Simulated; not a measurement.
Am III, configuration [Rn] 5f7.

Method: Dirac Kohn-Sham, PBEsol, spin-unpolarised, spherical densities, finite nucleus; open shells fill j = l - 1/2 first; Fermi nuclear charge, rms radius 5.9048 fm; computed with a radial shooting solver on a logarithmic mesh with Libxc functionals.

Energy parts (eV):
total: -829625.65
kinetic: 1032533.40
electron-nucleus: -2155614.28
Hartree: 307075.09
exchange-correlation: -13619.85

Orbitals (lengths in bohr, moments of r in powers of bohr):
\begin{tabular}{lrrr}
orbital & occ. & eigenvalue (eV) & <r^4> \\ \hline
1s1/2 & 2 & -125050.7 & 1.654e-07 \\
2s1/2 & 2 & -23654.28 & 0.00002206 \\
2p1/2 & 2 & -22866.00 & 0.00001245 \\
2p3/2 & 4 & -18374.19 & 0.00002484 \\
3s1/2 & 2 & -6041.013 & 0.0007832 \\
3p1/2 & 2 & -5674.928 & 0.0006585 \\
3p3/2 & 4 & -4631.346 & 0.001088 \\
3d3/2 & 4 & -4046.357 & 0.0006826 \\
3d5/2 & 6 & -3838.372 & 0.0007866 \\
4s1/2 & 2 & -1575.767 & 0.01564 \\
4p1/2 & 2 & -1407.841 & 0.01575 \\
4p3/2 & 4 & -1131.267 & 0.02476 \\
4d3/2 & 4 & -862.7382 & 0.02548 \\
4d5/2 & 6 & -812.3921 & 0.02881 \\
4f5/2 & 6 & -458.8080 & 0.02902 \\
4f7/2 & 8 & -445.3258 & 0.03078 \\
5s1/2 & 2 & -363.3988 & 0.2709 \\
5p1/2 & 2 & -296.3234 & 0.3201 \\
5p3/2 & 4 & -228.2218 & 0.5100 \\
5d3/2 & 4 & -129.5742 & 0.8395 \\
5d5/2 & 6 & -119.4504 & 0.9658 \\
6s1/2 & 2 & -63.8322 & 6.756 \\
6p1/2 & 2 & -44.4249 & 11.04 \\
6p3/2 & 4 & -33.7918 & 20.25 \\
5f5/2 & 6 & -16.2613 & 10.51 \\
5f7/2 & 1 & -15.1016 & 12.52 \\
\end{tabular}

The highest occupied level is 5f7/2 at -15.102 eV. The density falls to 0.001 e/bohr^3 at r = 3.71 bohr. The electron density at the nucleus is 7.871e+06 e/bohr^3. For comparison, the ionisation energy in NIST's Atomic Spectra Database is 21.7 eV (semi-empirical). In exact Kohn-Sham theory the highest level is minus the ionisation energy, but local and semilocal functionals leave it too shallow, through self-interaction and a potential that decays too fast; potentials with the right tail come closer. Summed over all electrons, <r^2> = 56.15 bohr^2, which gives a Langevin (diamagnetic) susceptibility term of -44.5 x 10^-6 cm^3/mol.

Beside tabulated values, note that spin-unpolarised runs miss the spin-polarisation part of the exchange energy of open shells.

Timing: the calculation behind this took 0.26 s of wall time on one thread of Arm Neoverse N1. The host was shared with other jobs, which can slow a run.
